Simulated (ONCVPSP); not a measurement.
**Plane-wave convergence, ONCV potential for Ti (Z = 22)**

```
Element                 : Ti (Z = 22)
Generator               : ONCVPSP 4.0.1
Type                    : optimised norm-conserving Vanderbilt (ONCV)
Functional              : PBE
Relativity              : fully relativistic
Frozen core             : [Ar]
Valence charge          : 4
Reference configuration : 3d2 4s2
Partial waves           : 4s: rc 2.55 bohr, ncon 4, nbas 8, qcut 2.1 1/bohr, 2 projectors, debl 3.1 Ha; p scattering state at 0.41 Ha: rc 2.55 bohr, ncon 5, nbas 9, qcut 2.6 1/bohr, 3 projectors, debl 2.6 Ha; 3d: rc 2.65 bohr, ncon 4, nbas 9, qcut 5.1 1/bohr, 2 projectors, debl 2 Ha; f scattering state at 0.33 Ha: rc 2.45 bohr, ncon 4, nbas 7, qcut 4.9 1/bohr, 2 projectors, debl 0.3 Ha
Local potential         : polynomial inside 1.75 bohr (lpopt 5, dvloc0 -1 Ha)
Core correction         : none
```

Open shells are filled in proportion to 2j + 1.

In the p channel the program set the typed energies aside and used 0.050, 2.650, 5.250 Ha (j = l + 1/2; the other j can differ).

Task: For each optimised wave give the share of its norm inside rc, the residual kinetic energy above qcut (Ha) and the cutoffs (Ha) for errors of 10, 1, 0.1 and 0.01 mHa per electron.

Result:

| wave | norm inside rc | residual KE | 10 mHa | 1 mHa | 0.1 mHa | 0.01 mHa |
| --- | --- | --- | --- | --- | --- | --- |
| 4s | 0.239 | 2.2e-03 | 1.4 | 2.8 | 13.9 | 24.8 |
| s projector 2 | 0.130 | 3.4e-01 | 9.2 | 29.2 | 35.1 | 39.0 |
| p projector 1 j=3/2 | 0.218 | 3.2e-03 | 1.0 | 20.9 | 38.1 | 42.9 |
| p projector 2 j=3/2 | 0.184 | 1.5e-01 | 43.2 | 51.5 | 57.0 | 68.7 |
| p projector 3 j=3/2 | 0.136 | 1.2e+00 | 37.9 | 63.0 | 69.2 | 82.2 |
| p projector 1 j=1/2 | 0.221 | 2.8e-03 | 0.9 | 19.4 | 37.8 | 42.7 |
| p projector 2 j=1/2 | 0.185 | 1.4e-01 | 42.5 | 51.4 | 56.8 | 68.3 |
| p projector 3 j=1/2 | 0.137 | 1.2e+00 | 36.0 | 62.7 | 69.0 | 81.7 |
| 3d j=5/2 | 0.870 | 1.1e-04 | 9.5 | 11.3 | 14.3 | 41.8 |
| d projector 2 j=5/2 | 0.212 | 3.4e-03 | 11.8 | 24.6 | 53.6 | 66.7 |
| 3d j=3/2 | 0.872 | 1.1e-04 | 9.6 | 11.3 | 14.3 | 41.8 |
| d projector 2 j=3/2 | 0.212 | 3.5e-03 | 11.8 | 24.6 | 53.6 | 66.8 |
| f projector 1 j=7/2 | 0.020 | 1.3e-06 | 1.3 | 3.4 | 6.9 | 9.8 |
| f projector 2 j=7/2 | 0.056 | 8.0e-06 | 2.4 | 6.0 | 9.2 | 11.7 |
| f projector 1 j=5/2 | 0.020 | 1.3e-06 | 1.3 | 3.4 | 6.9 | 9.8 |
| f projector 2 j=5/2 | 0.056 | 8.0e-06 | 2.4 | 6.0 | 9.2 | 11.7 |

The occupied waves need 11 Ha and 14 Ha for 1 and 0.1 mHa. The cutoffs count occupied waves only; projector 3 of the p channel, the hardest unoccupied one, needs 63 Ha at the loose tolerance. Note: ghosts flagged at negative energy: p3/2 at -15.7 eV, p1/2 at -15.6 eV (a further GHOST(-) flag falls on a real empty level of the atom); GHOST(+) flagged for s at 44.0 eV, f7/2 at 54.4 eV. A true bound ghost makes a file unfit for plane-wave use. Its largest configuration-test error is +860 meV.

Run time: the ONCVPSP run behind this took 7 s on one thread (processor not recorded).
